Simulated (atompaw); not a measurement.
## protactinium (Pa): PAW (atompaw) pseudisation with PBE, scalar-relativistic reference atom.

| Item | Value |
| --- | --- |
| Element | Pa |
| Generator | atompaw 4.2.0.5 |
| Type | PAW |
| Functional | PBE |
| Relativity | scalar-relativistic |
| Frozen core | [Rn] |
| Valence charge | 5 |
| Reference configuration | 5f1 6d2 7s2 7p0 |
| Partial waves | 7s (bound): rc 3.00 bohr; 7s channel at 1.6 Ry: rc 3.00 bohr; 7p (bound, empty): rc 3.00 bohr; 7p channel at 2.6 Ry: rc 3.00 bohr; 6d (bound): rc 3.00 bohr; 6d channel at 0.2 Ry: rc 3.00 bohr; 5f (bound): rc 1.60 bohr; 5f channel at 3.7 Ry: rc 3.00 bohr |
| Local potential | troulliermartins scheme with l = 4 at 0 Ry, radius 2.60 bohr |
| Core correction | smooth core density matched at 1.95 bohr |
| Augmentation charge | sinc compensation charge, radius 2.50 bohr; PAW radius 3.00 bohr; waves and projectors: custom polynom vanderbiltortho |

All-electron outer shells of the reference configuration (PBE, scalar-relativistic, ld1.x):

```tsv
shell	level (eV)	outermost node (bohr)	outermost maximum (bohr)
6s	-48.33	0.80	1.37
6p	-24.38	0.90	1.63
5f	-5.13	0.45	1.09
7s	-4.50	1.77	3.45
6d	-3.11	1.09	2.34
7p	-1.23	2.22	4.84
```

Question: Estimate the cutoffs (Ry, on a coarse ladder) from which the occupation-weighted sum of valence levels, in a spherical-Bessel basis at the reference potential, stays within 10 and 1 mRy of its value at 400 Ry.

Answer: 45 Ry and 80 Ry.

Question: Does the potential have ghost states?

Answer: Ghost states, extra bound levels that the all-electron valence spectrum of the same l lacks: s at -62.2 eV, p at -25.3 eV. A true bound ghost makes a file unfit for plane-wave use.

Question: Is the overlap operator S = 1 + Σ q|β⟩⟨β| positive definite (Bessel basis up to 400 Ry)?

Answer: Yes: its lowest eigenvalue is 0.24 (s channel).

Question: Which valence shell sets the plane-wave cutoff?

Answer: 5f: its level needs 80 Ry to come within 1 mRy, against 10 Ry for 6d.

Cost: the atompaw run behind this took 22 s on one thread (processor not recorded).
